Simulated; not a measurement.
A set of 12 reactions (hydrogenolysis), with CCSD(T)/CBS values in kJ/mol:

```json
{"reaction": "`C=C(C)CO` + H₂ → `C=CC` + CH₃OH", "ΔE": "-35.1"}
{"reaction": "`Cc1ccnc(C)c1` + H₂ → `Cc1ccncc1` + CH₄", "ΔE": "-50.1"}
{"reaction": "`C/N=C(/O)C#N` + H₂ → `C/N=C/O` + `C#N`", "ΔE": "-47.3"}
{"reaction": "`CS[SiH](Cl)Cl` + H₂ → `Cl[SiH2]Cl` + CH₃SH", "ΔE": "49.1"}
{"reaction": "`N#[C][GaH2]` + H₂ → `[GaH3]` + `C#N`", "ΔE": "38.5"}
{"reaction": "`C=C[SiH2]Br` + H₂ → `[SiH3]Br` + `C=C`", "ΔE": "-11.6"}
{"reaction": "`N[SiH2]CO` + H₂ → `C[SiH2]N` + H₂O", "ΔE": "-133.3"}
{"reaction": "`CB([SiH3])Cl` + H₂ → `CBCl` + SiH₄", "ΔE": "-39.5"}
{"reaction": "`N[Si](N)(F)[SiH3]` + H₂ → `N[SiH](N)F` + SiH₄", "ΔE": "-31.5"}
{"reaction": "`C[S][Sn]([F])([F])[F]` + H₂ → `C[S][SnH]([F])[F]` + H–F", "ΔE": "22.1"}
{"reaction": "`C=C[SiH2]Br` + H₂ → `C=C[SiH3]` + HBr", "ΔE": "80.9"}
{"reaction": "`Cc1ccnc(C)c1` + H₂ → `Cc1ccccn1` + CH₄", "ΔE": "-54.9"}
```

Isolated molecules relaxed with PBE0-D4/def2-TZVP; ΔE leaves out vibrations. CBS: MP2 limit from def2 TZ/QZ plus the TZ coupled-cluster correction, frozen cores. This one scheme is used for every species. Double bonds are as drawn, so ΔE can hold a change between cis and trans. Functionals use def2-TZVPP. B3LYP here is the variant with VWN-RPA as its local correlation; programs differ in this. Elements past krypton have def2 core potentials. For Br, Ga, Sn outer-core shells are correlated without core-valence functions, which leaves a few kJ/mol of doubt a bond. Scalar relativity is left out up to krypton. One conformer a species, not always the lowest.

(1) Give the mean, mean absolute and largest difference (level minus CCSD(T)/CBS, kJ/mol) for: PBE-D4, PBE0-D4, B3LYP-D4, ωB97X-V, PBE, B3LYP, HF/def2-TZVPP, MP2/def2-TZVPP, SCS-MP2/def2-TZVPP, HF/def2-QZVPP, MP2/def2-QZVPP, SCS-MP2/def2-QZVPP, HF/CBS(def2), MP2/CBS(def2). (An estimate is asked.)

The largest T1 diagnostic in the set is 0.014, for `C[S][Sn]([F])([F])[F]` (customary mark 0.02).

CCSD(T)/CBS is a level of theory with its own doubt, and the functionals carry their triple-zeta basis error, so these figures describe this set and don't rank the functionals.

Results:

(1) Computed: 
| level | mean | mean absolute | largest |
| --- | --- | --- | --- |
| PBE-D4 | 6.6 | 7.8 | 18.1 |
| PBE0-D4 | 1.4 | 4.0 | 9.7 |
| B3LYP-D4 | 0.3 | 3.5 | 10.1 |
| ωB97X-V | -0.9 | 3.1 | 9.8 |
| PBE | 0.6 | 6.1 | 12.0 |
| B3LYP | -9.2 | 10.1 | -19.5 |
| HF/def2-TZVPP | -22.8 | 22.8 | -37.3 |
| MP2/def2-TZVPP | 2.9 | 4.6 | 9.1 |
| SCS-MP2/def2-TZVPP | -2.3 | 3.4 | -11.2 |
| HF/def2-QZVPP | -22.7 | 22.7 | -38.1 |
| MP2/def2-QZVPP | 4.2 | 5.2 | 9.4 |
| SCS-MP2/def2-QZVPP | -1.1 | 2.6 | -9.1 |
| HF/CBS(def2) | -22.7 | 22.7 | -38.3 |
| MP2/CBS(def2) | 5.2 | 5.9 | 12.5 |

Wall-clock times of runs on species here (2 to 17 atoms): PBE-D4/def2-TZVPP single point (32 runs), 0.1 to 15 s each on 2 to 4 threads, plus one NVIDIA H100 GPU for 3 of the runs; wB97X-V/def2-TZVPP single point (32 runs), 0.15 to 22 s each on 2 to 4 threads, plus one NVIDIA H100 GPU for 3 of the runs; CCSD(T)/def2-TZVPP single point (32 runs), 0.1 s to 7.9 min each on 2 to 4 threads, plus one NVIDIA H100 GPU for 5 of the runs; PBE0-D4/def2-TZVP vibrational analysis (29 runs), 0.15 s to 8.4 min each on 2 to 4 threads, plus one NVIDIA H100 GPU for 3 of the runs. They ran on various AMD EPYC, Arm Neoverse and Intel Xeon processors (where recorded). Some hosts and some GPUs were shared with other jobs. The program was a development build.
